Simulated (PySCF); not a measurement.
**LrCl₃: from structure and modes to constants**

Level of theory: PySCF, PBE, basis Lr Stuttgart RSC 1997 with ECP60, Cl def2-TZVP (scalar-relativistic core potentials, no spin–orbit coupling, density fitting).

The singlet minimum has C3v symmetry. Masses (u): Lr 262.10969, Cl 34.96885.

```xyz
4
charge 0 multiplicity 1, angstrom
Lr    0.0000    0.0000   -0.1942
Cl    2.3543    0.0000    0.3538
Cl   -1.1772    2.0389    0.3538
Cl   -1.1772   -2.0389    0.3538
```

Harmonic wavenumbers (cm⁻¹): 39.3 (a1, ×1), 81.8 (e, ×2), 331.5 (a1, ×1), 335.5 (e, ×2).

**Question.** Find the principal moments of inertia and the rotational constants. What kind of rotor is it?

**Answer.** About the centre of mass I = 313.24, 313.24, 581.48 u Å². With B = 16.8576/I this gives 0.05382, 0.05382, 0.02899 cm⁻¹. The molecule is an oblate symmetric top.

**Question.** What is the harmonic zero-point energy?

**Answer.** Half the sum of all 6 wavenumbers, 1205/2 = 603 cm⁻¹, which is 7.2 kJ/mol (1 cm⁻¹ = 0.0119627 kJ/mol).

**Question.** Find the vibrational entropy and heat capacity at 298.15 K.

**Answer.** With u = 1.43878 ω/T, each mode gives S = R[u/(eᵘ−1) − ln(1−e⁻ᵘ)] and C = R u² eᵘ/(eᵘ−1)².
```csv
ω (cm⁻¹),u,S (J/(mol K)),C (J/(mol K))
39.3,0.190,22.14,8.29
81.8 (×2),0.395,16.09,8.21
331.5,1.600,5.24,6.75
335.5 (×2),1.619,5.16,6.71
```
The sums over all modes are S = 69.9 and C = 44.9 J/(mol K); the softest mode gives 32 % of the entropy (each member, where degenerate).

**Question.** Give the standard entropy (298.15 K, 1 bar) by its translational, rotational, vibrational and spin parts, and Cp.

**Answer.** Sackur–Tetrode with M = 367.02 u gives 182.5; rotation with symmetry number 3 gives 113.6; vibration 69.9; spin R ln 1 = 0.0. The total is 366.0 J/(mol K), and Cp = 4 R + 44.9 = 78.1 J/(mol K).

Stability towards spin polarisation was not tested. Other isomers or separated fragments may lie lower. No spin–orbit coupling is included, which matters more the heavier the element.

Timing: the PySCF run behind this (4 atoms in its input) took 2.1 min (wall time) on 8 threads (processor not recorded).
